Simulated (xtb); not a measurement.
C₇H₈CuN, charge +1, doublet, at the geometry of the source list (GFN-xTB shapes and energies of metal compounds can be far from the true ones) (the multiplicity is a formal guess); GFN0-xTB (xtb).

Here is a job for xtb.
```
$ xtb coord --gfn 0 --chrg 1 --uhf 1 --json

# file coord
$coord
     -0.2966870016      -0.1122497318      -0.4340700908  cu
     -3.9451812304      -1.2230307479      -1.8800885214  c
     -2.1299103151      -3.0269633064      -2.6278531489  c
     -0.3282454278      -1.7961846815      -4.1585313099  c
     -1.0297117653       0.7677957244      -4.3577084434  c
     -3.2650687981       1.1221193728      -2.9502404258  c
     -5.6364861119      -1.6026767263      -0.8106925075  h
     -2.1941610033      -5.0227030666      -2.2264753200  h
      1.2258653370      -2.6871905492      -5.1277718392  h
     -0.1035569916       2.1728070981      -5.5049611736  h
     -4.3459921414       2.8446047354      -2.8370458309  h
      4.1645784335       1.6179835079       6.2143643608  c
      2.7315991131       1.0637268356       4.0827532923  n
      1.5337017227       0.5920511948       2.2982849128  c
      4.0266284264       3.6331874472       6.6321828070  h
      6.1363186719       1.1223083454       5.8679775622  h
      3.4566870272       0.5346035207       7.8204425942  h
$end
```

It wrote (shortened):

```
   ID    Z sym.   atoms
    1   29 cu     1
    2    6 c      2-6, 12, 14
    3    1 h      7-11, 15-17
    4    7 n      13

           -------------------------------------------------
          |                Calculation Setup                |
           -------------------------------------------------

molecular fragmentation (1/2 indicates fragments):
11111111111222222
# atoms in fragment 1/2:    11     6
 fragment masses (1/2) :      128.64       41.05
CMA distance (Bohr)    :   7.657
constraining FC (au)   :  0.0500

           -------------------------------------------------
          |                 G F N 0 - x T B                 |
           -------------------------------------------------

          ...................................................
          :                      SETUP                      :
          :.................................................:
          :  # basis functions                  58          :
          :  # atomic orbitals                  57          :
          :  # shells                           35          :
          :  # electrons                        51          :
          :  electronic temp.          300.0000000     K    :
          :  accuracy                    1.0000000          :
          :  -> integral cutoff          0.2500000E+02      :
          :  -> integral neglect         0.1000000E-07      :
          ...................................................

         :::::::::::::::::::::::::::::::::::::::::::::::::::::
         ::                     SUMMARY                     ::
         :::::::::::::::::::::::::::::::::::::::::::::::::::::
         :: total energy             -24.952215395056 Eh    ::
         :: gradient norm              0.048324615619 Eh/a0 ::
         :: HOMO-LUMO gap              3.913546028398 eV    ::
         ::.................................................::
         :: H0 energy                -26.617488755325 Eh    ::
         :: repulsion energy           0.423906481297 Eh    ::
         :: electrostat energy         1.268409339971 Eh    ::
         :: -> Gsolv                   0.000000000000 Eh    ::
         ::    -> Gsasa                0.000000000000 Eh    ::
         ::    -> Gshift               0.000000000000 Eh    ::
         :: dispersion energy         -0.005023661164 Eh    ::
         :: short-range corr.         -0.022018799835 Eh    ::
         :: add. restraining           0.000000000000 Eh    ::
         :: total charge               1.000000000000 e     ::
         :::::::::::::::::::::::::::::::::::::::::::::::::::::

           -------------------------------------------------
          |                Property Printout                |
           -------------------------------------------------

    * Orbital Energies and Occupations

         #    Occupation            Energy/Eh            Energy/eV
      -------------------------------------------------------------
         1        2.0000           -0.7254756             -19.7412
       ...           ...                  ...                  ...
        14        2.0000           -0.5092505             -13.8574
        15        2.0000           -0.4967427             -13.5171
        16        2.0000           -0.4967333             -13.5168
        17        2.0000           -0.4930557             -13.4167
        18        2.0000           -0.4803672             -13.0715
        19        2.0000           -0.4803553             -13.0711
        20        2.0000           -0.4390121             -11.9461
        21        2.0000           -0.4389955             -11.9457
        22        2.0000           -0.4177905             -11.3687
        23        2.0000           -0.4177521             -11.3676
        24        2.0000           -0.3989473             -10.8559
        25        1.5048           -0.3870090             -10.5311
        26        1.4952           -0.3869723             -10.5301 (HOMO)
[...]
        34                         -0.1167380              -3.1766
        35                         -0.1166945              -3.1754
        36                         -0.1008275              -2.7437
        37                         -0.0906223              -2.4660
       ...                                ...                  ...
        57                          1.0667463              29.0276
      -------------------------------------------------------------
                  HL-Gap            0.1438202 Eh            3.9135 eV
             Fermi-level            0.0000000 Eh            0.0000 eV

     #   Z          covCN         q      C6AA      α(0)
     1  29 cu       4.435     0.287   165.502    28.704
     2   6 c        3.730    -0.063    24.397     7.134
     3   6 c        3.728    -0.063    24.401     7.136
     4   6 c        3.725    -0.063    24.403     7.137
     5   6 c        3.725    -0.063    24.404     7.137
     6   6 c        3.728    -0.063    24.398     7.135
     7   1 h        0.926     0.161     1.317     1.795
     8   1 h        0.926     0.161     1.317     1.794
     9   1 h        0.926     0.162     1.316     1.794
    10   1 h        0.926     0.162     1.316     1.794
    11   1 h        0.926     0.161     1.317     1.794
    12   6 c        3.684     0.140    20.682     6.586
    13   7 n        1.821    -0.611    37.878     9.153
    14   6 c        1.796     0.237    26.132     8.252
    15   1 h        0.924     0.152     1.376     1.835
    16   1 h        0.924     0.152     1.377     1.835
    17   1 h        0.924     0.152     1.377     1.835

 Mol. C6AA /au·bohr⁶  :       3850.211496
 Mol. C8AA /au·bohr⁸  :     128074.158582
 Mol. α(0) /au        :        102.848577

Wiberg/Mayer (AO) data.
largest (>0.10) Wiberg bond orders for each atom

 ---------------------------------------------------------------------------
     #   Z sym  total        # sym  WBO       # sym  WBO       # sym  WBO
 ---------------------------------------------------------------------------
     1  29 cu   2.090 --    14 c    0.902     2 c    0.215     6 c    0.213
                             3 c    0.213     5 c    0.213     4 c    0.212
     2   6 c    3.907 --     6 c    1.313     3 c    1.312     7 h    0.974
                             1 cu   0.215
     3   6 c    3.907 --     4 c    1.315     2 c    1.312     8 h    0.974
                             1 cu   0.213
     4   6 c    3.906 --     3 c    1.315     5 c    1.313     9 h    0.974
                             1 cu   0.212
     5   6 c    3.907 --     6 c    1.314     4 c    1.313    10 h    0.974
                             1 cu   0.213
     6   6 c    3.907 --     5 c    1.314     2 c    1.313    11 h    0.974
                             1 cu   0.213
     7   1 h    0.985 --     2 c    0.974
     8   1 h    0.985 --     3 c    0.974
     9   1 h    0.985 --     4 c    0.974
    10   1 h    0.985 --     5 c    0.974
    11   1 h    0.985 --     6 c    0.974
    12   6 c    3.922 --    13 n    0.966    15 h    0.964    16 h    0.964
                            17 h    0.964
    13   7 n    3.633 --    14 c    2.561    12 c    0.966
    14   6 c    3.606 --    13 n    2.561     1 cu   0.902
    15   1 h    0.986 --    12 c    0.964
    16   1 h    0.986 --    12 c    0.964
    17   1 h    0.986 --    12 c    0.964
 ---------------------------------------------------------------------------

Topologies differ in total number of bonds
Writing topology from bond orders to xtbtopo.mol

 dipole moment from electron density (au)
     X       Y       Z
   1.2615   0.4944   1.8877  total (Debye):    5.906

           -------------------------------------------------
          | TOTAL ENERGY              -24.952215395056 Eh   |
          | GRADIENT NORM               0.048324615619 Eh/α |
          | HOMO-LUMO GAP               3.913546028398 eV   |
           -------------------------------------------------

normal termination of xtb
```
